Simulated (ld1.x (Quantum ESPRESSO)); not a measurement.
## LDA (PZ) RRKJ dataset for H, fully relativistic all-electron reference.

ld1.x (Quantum ESPRESSO) 7.5 was run on this input:

```
&input
   title='H', zed=1., rel=2, dft='PZ', iswitch=3,
   config='1s1 2p-2', rel_dist='average',
   nld=3, rlderiv=1.00, eminld=-2.0, emaxld=5.0, deld=0.02
 /
 &inputp
   pseudotype=2, tm=.false., lloc=-2, rcloc=0.55,
   nlcc=.false.,
   file_pseudopw='H.UPF', file_wfcaegen='ae.wfc', file_wfcncgen='nc.wfc', file_beta='beta', file_chi='chi'
 /
2
1S  1  0   1.00   0.00  0.90  0.90  0.0
2P  2  1  -2.00  -0.20  0.75  0.75  0.0
 &test
   configts(1)='1s1'
 /
```

Command:

```bash
ld1.x < H.in > H.out
```

Output (shortened: banner, matrices, multipoles, cross overlaps and the repeated all-electron block are left out):

```
Program LD1 v.7.5
     --------------------------- All-electron run ----------------------------

     H
     dirac relativistic calculation

     atomic number is  1.00
     dft =PZ   lsd =0 sic =0 latt =0  beta=0.20 tr2=1.0E-14
     Exchange-correlation= PZ
                           (   1   1   0   0   0   0   0)
     mesh = 929 r(mesh) =  99.48432 a.u. xmin = -7.00 dx = 0.01250
     1 Ry =  13.60569312 eV, c = 137.03599908

     n l j   nl                  e(Ry)          e(Ha)          e(eV)
     Spin orbit split results
     1 0 0.5 1S 1( 1.00)        -0.4673        -0.2337        -6.3583
     Averaged results
     1 0     1S 1( 1.00)        -0.4673        -0.2337        -6.3583

     final scf error:  5.8E-15 reached in  16 iterations

     Etot =      -0.891798 Ry,      -0.445899 Ha,     -12.133529 eV

     Ekin =       0.849694 Ry,       0.424847 Ha,      11.560679 eV
     Encl =      -1.841633 Ry,      -0.920816 Ha,     -25.056688 eV
     Eh   =       0.565572 Ry,       0.282786 Ha,       7.694996 eV
     Exc  =      -0.465431 Ry,      -0.232716 Ha,      -6.332516 eV

     normalization and overlap integrals

     s(1S/1S) =  1.000000  <r> =   1.6732  <r2> =    3.8157  r(max) =   1.0513

     ------------------------ End of All-electron run ------------------------

     --------------------- Generating NC pseudopotential ---------------------

      Generating local potential from pseudized AE potential:
      Matching radius rcloc =   0.5500
      Enforcing V''(0)=0 (lloc=-2)

      Local pseudo, rcloc= 0.549 Estimated cut-off energy=    94.34 Ry

     Fully relativistic calculation: |psi|^2

     Wfc 1S LC norm =  0.99998869 SC norm =  0.00000431 missing  0.00000701

      Wfc   1S  rcut= 0.905  Estimated cut-off energy=      150.03 Ry
      This function has    0 nodes for 0 < r <    0.905

      Wfc   2P  rcut= 0.741  Estimated cut-off energy=      303.64 Ry
      This function has    0 nodes for 0 < r <    0.741

      Wfc   2P  rcut= 0.741  Estimated cut-off energy=      303.64 Ry
      This function has    0 nodes for 0 < r <    0.741

     ------------------- End of pseudopotential generation -------------------

     Computing logarithmic derivative in   0.99379
     Computing logarithmic derivative in   0.99379
     Computing the partial wave expansion
     R is outside the sphere for l=    0 j= 0.50
     R is outside the sphere for l=    1 j= 0.50
     R is outside the sphere for l=    1 j= 1.50

     ---------------------- Testing the pseudopotential ----------------------

     H
     dirac relativistic calculation

     atomic number is  1.00   valence charge is  1.00
     dft =PZ   lsd =0 sic =0 latt =0  beta=0.20 tr2=1.0E-14
     mesh = 929 r(mesh) =  99.48432 xmin = -7.00 dx = 0.01250

     n l  j  nl             e AE (Ry)       e PS (Ry)    De AE-PS (Ry)
     1 0 0.5 1S   1( 1.00)       -0.46733       -0.46733        0.00000

     eps = 1.5E-17  iter =  4

     Etot =      -0.891798 Ry,      -0.445899 Ha,     -12.133529 eV
     Etotps =    -0.891663 Ry,      -0.445832 Ha,     -12.131693 eV

     Ekin =       0.838271 Ry,       0.419136 Ha,      11.405263 eV
     Encl =      -1.721745 Ry,      -0.860873 Ha,     -23.425538 eV
     Ehrt =       0.565323 Ry,       0.282662 Ha,       7.691614 eV
     Ecxc =      -0.465088 Ry,      -0.232544 Ha,      -6.327843 eV
     Epseu=      -0.108424 Ry,      -0.054212 Ha,      -1.475188 eV

     ---------------------- End of pseudopotential test ----------------------
```

Generation and configuration tests took about 0.26 s on one core of a shared server CPU.

Transferability test of the new file with ld1.x, input:

```
&input
   title='H', zed=1., rel=2, dft='PZ', iswitch=2,
   config='1s1 2p-2', rel_dist='average'
 /
 &test
   file_pseudo='H.UPF', nconf=2,
   configts(1)='1s1',
   configts(2)='1s0.5'
 /
```

```bash
ld1.x < H.test.in > H.test.out
```

Pseudopotential blocks of its output, shortened (energy terms left out):

```
     ---------------------- Testing the pseudopotential ----------------------

     n l  j  nl             e AE (Ry)       e PS (Ry)    De AE-PS (Ry)
     1 0 0.5 1S   1( 1.00)       -0.46733       -0.46733        0.00000

     eps = 2.0E-16  iter =  6

     Etot =      -0.891798 Ry,      -0.445899 Ha,     -12.133529 eV
     Etotps =    -0.891663 Ry,      -0.445832 Ha,     -12.131693 eV

     ---------------------- End of pseudopotential test ----------------------

          ---------------------- Testing the pseudopotential ----------------------

     n l  j  nl             e AE (Ry)       e PS (Ry)    De AE-PS (Ry)
     1 0 0.5 1S   1( 0.50)       -0.90669       -0.90658       -0.00012

     eps = 1.5E-17  iter =  5

     Etot =      -0.550413 Ry,      -0.275206 Ha,      -7.488747 eV
     Etotps =    -0.550299 Ry,      -0.275149 Ha,      -7.487196 eV
     dEtot_ae =       0.341385 Ry
     dEtot_ps =       0.341364 Ry,   Delta E=       0.000021 Ry

     ---------------------- End of pseudopotential test ----------------------
```
